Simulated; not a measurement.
A set of 12 reactions (substitution), with CCSD(T)/CBS values in kJ/mol:

| reaction | ΔE |
| --- | --- |
| `C[Se][GaH2]` + `C=C1C=C1O` → `C=C1C=C1OC` + `[GaH2][SeH]` | 34.5 |
| `C[S][Al]([F])[SiH3]` + `NCCN` → `CNCCN` + `[F][Al]([SiH3])[SH]` | 4.4 |
| `CCC(C)N` + `[OH][GeH]([F])[F]` → `CC[O][GeH]([F])[F]` + `CCN` | 60.6 |
| `C[S][Ge][OH]` + HI → `CI` + `[OH][Ge][SH]` | -11.4 |
| `COCSC` + `O[CH2][GaH2]` → `CO[CH2][GaH2]` + `CSCO` | -5.8 |
| `C=CC(C)(C)C` + `[OH][AlH2]` → `CC(C)(C)[O][AlH2]` + `C=C` | 41.8 |
| `C[N](C)[In]([Cl])[Cl]` + `[NH2][GaH][CH2]F` → `C[NH][GaH][CH2]F` + `C[NH][In]([Cl])[Cl]` | 14.5 |
| `C=C[O][AlH2]` + `CC(=O)O` → `C=COC(C)=O` + `[OH][AlH2]` | 0.8 |
| `CN(C)[SiH]([SiH3])Cl` + `C[N](C)[W]([OH])(=[S])=[S]` → `C[O][W](=[S])(=[S])[N](C)C` + `CN[SiH]([SiH3])Cl` | 17.4 |
| `CB(S)O[SiH3]` + `NC1(O)C=N1` → `CNC1(O)C=N1` + `[SiH3]OBS` | 81.9 |
| `CCCCCCC` + `CCCCO` → `CCCCOC` + `CCCCCC` | 42.6 |
| `CCCCCCCS` + `[NH2][AlH2]` → `[AlH2][NH]CS` + `CCCCCC` | 36.9 |

Gas-phase electronic energies from the program, PBE0-D4/def2-TZVP geometries. CBS: MP2 limit from def2 TZ/QZ plus the TZ coupled-cluster correction, frozen cores. This one scheme is used for every species. Functionals use def2-TZVPP. B3LYP here is the variant with VWN-RPA as its local correlation; programs differ in this. Elements past krypton have def2 core potentials. For Ga, Ge, I, In, Se, W outer-core shells are correlated without core-valence functions, which leaves a few kJ/mol of doubt a bond. Scalar relativity is left out up to krypton. Each species was taken in one conformer, which may not be the lowest.

**Question.** Give the mean, mean absolute and largest difference (level minus CCSD(T)/CBS, kJ/mol) for: PBE-D4, r2SCAN-D4, B3LYP-D4, ωB97X-V, ωB97M-V, B2PLYP, PBE, r2SCAN, PBE0, B3LYP, HF/def2-QZVPP, MP2/def2-QZVPP, SCS-MP2/def2-QZVPP, HF/CBS(def2). (Best estimate.)

**Answer.** Computed: 
```
             level  mean  mean absolute  largest
            PBE-D4  -1.6            3.4     -9.7
         r2SCAN-D4  -1.7            3.7     -6.0
          B3LYP-D4  -4.2            5.4    -10.4
           ωB97X-V  -3.1            4.3     -7.5
           ωB97M-V  -1.3            2.5     -5.1
            B2PLYP  -3.3            3.9     -8.6
               PBE  -2.4            3.8     -9.5
            r2SCAN  -2.0            3.9     -6.6
              PBE0  -1.3            3.1      6.1
             B3LYP  -5.5            6.5    -15.6
     HF/def2-QZVPP  -7.8            9.4    -19.9
    MP2/def2-QZVPP   2.6            2.6     10.7
SCS-MP2/def2-QZVPP  -0.5            1.3      3.4
      HF/CBS(def2)  -7.8            9.4    -20.0
```

The largest T1 diagnostic in the set is 0.021, for `C[N](C)[W]([OH])(=[S])=[S]` (customary mark 0.02).

CCSD(T)/CBS is a level of theory with its own doubt, and the functionals carry their triple-zeta basis error, so these figures describe this set and don't rank the functionals.

Wall-clock times of runs on species here (2 to 24 atoms): PBE-D4/def2-TZVPP single point (46 runs), 0.4 to 17 s each on 2 to 8 threads, plus one NVIDIA H100 GPU for 10 of the runs; r2SCAN-D4/def2-TZVPP single point (46 runs), 0.8 to 19 s each on 2 to 8 threads, plus one NVIDIA H100 GPU for 10 of the runs; wB97X-V/def2-TZVPP single point (46 runs), 0.9 to 19 s each on 2 to 8 threads, plus one NVIDIA H100 GPU for 10 of the runs; MP2/def2-QZVPP single point (40 runs), 4.2 to 73 s each on 2 to 8 threads, plus one NVIDIA H100 GPU for 10 of the runs; PBE0-D4/def2-TZVP relaxation (46 runs), 2 s to 2.8 min each on 2 to 8 threads, plus one NVIDIA H100 GPU for 11 of the runs; PBE0-D4/def2-TZVP vibrational analysis (34 runs), 3.6 s to 9.1 min each on 2 to 8 threads, plus one NVIDIA H100 GPU for 3 of the runs. They ran on various AMD EPYC, Arm Neoverse and Intel Xeon processors (where recorded). Some hosts and some GPUs were shared, and the program was a development build.
